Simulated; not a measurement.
Fractional charge and spin in the 6s shell of francium: the spin-up occupation runs from 0 to 1 and the spin-down occupation from 0 to 1; the fullest corner is Fr2+, [Xe] 4f14 5d10 6p(up 2.5, down 2.5) 6s(up 1, down 1). All-electron calculation, scalar-relativistic Kohn-Sham, BLYP, spin-polarised, spherical densities, point nucleus. Program: a radial shooting solver on a logarithmic mesh with Libxc functionals. Energy (eV) above the fullest corner. The planes named below are the two flat planes that join the four corners, with an edge along up + down = one added electron.

\begin{tabular}{lrrrrr}
down \ up & 0 & 0.25 & 0.5 & 0.75 & 1 \\ \hline
0 & 111.145 & 94.567 & 78.744 & 63.669 & 49.336 \\
0.25 & 94.567 & 78.795 & 63.769 & 49.483 & 35.930 \\
0.5 & 78.744 & 63.769 & 49.532 & 36.026 & 23.244 \\
0.75 & 63.669 & 49.483 & 36.026 & 23.291 & 11.270 \\
1 & 49.336 & 35.930 & 23.244 & 11.270 & 0.000 \\
\end{tabular}

Corners above the fullest one (they belong to Fr3+ and the next ion): (up 1, down 0) 49.336 eV, (up 0, down 1) 49.336 eV, (up 0, down 0) 111.15 eV. With half an added electron in each spin the energy lies 0.197 eV from the planes, and with half an added electron in spin up alone -1.497 eV. The planes are only a guide here: the flat-plane condition holds for ground states with one frontier orbital, while this shell lies below other occupied shells, so the corners above the fullest one are inner-hole states and not the ground states of those ions.

Timing: 15 timed runs behind this took 0.4 to 0.44 s of wall time each (median 0.43 s), on one thread (processor not recorded).
